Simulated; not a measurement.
Bh, configuration [Rn] 5f14 6d5.5 7s1.5 (fractional occupations, a model configuration). Method: scalar-relativistic Kohn-Sham, PBE, spin-polarised, spherical densities, point nucleus; open shells are filled with parallel spins first (spin-orbit coupling, left out, can overturn this in heavy ions); computed with a radial shooting solver on a logarithmic mesh with Libxc functionals.

Normalised radial functions P(r) = r R(r), r in bohr:

```
   r/bohr * 5f down, o 7s up, + 6d up (the largest magnitude, 1.16, reaches the edge; | marks zero, & curves that meet)
 0.002663                             &o
 0.003668                             &o
 0.005011                             &o
   0.0069                             &o
 0.009427                             &
  0.01298                             &
  0.01788                            o*+
  0.02442                           o *+
  0.03363                           o |*+
  0.04595                             o* +
  0.06328                             | o*+
  0.08645                             |  &   *
    0.119                             |&          *
   0.1626                          &  |              *
    0.224                        + o  |             *
    0.306                            +| o*
   0.4214               *             |    o+
   0.5757   *                        o|      +
   0.7928  *                   o      +
    1.083          *       +      o   |
    1.492            +       *        |     o
    2.038             +            *  |              o
    2.806                 +          *|              o
    3.834                       +     *         o
    5.279                          +  *   o
    7.212                            +*o
    9.932                             &
```

5f down: eigenvalue -34.865 eV, 1 radial node at r = 0.326 bohr, <r> = 0.828 bohr, 90 % of the charge inside 1.27 bohr. 7s up: eigenvalue -7.919 eV, 6 radial nodes at r = 0.0112, 0.0485, 0.126, 0.273, 0.560, 1.25 bohr, <r> = 2.84 bohr, 90 % of the charge inside 4.16 bohr. 6d up: eigenvalue -4.906 eV, 3 radial nodes at r = 0.126, 0.325, 0.785 bohr, <r> = 2.21 bohr, 90 % of the charge inside 3.46 bohr.

Cost: the run behind this took 0.62 s on one thread (processor not recorded).
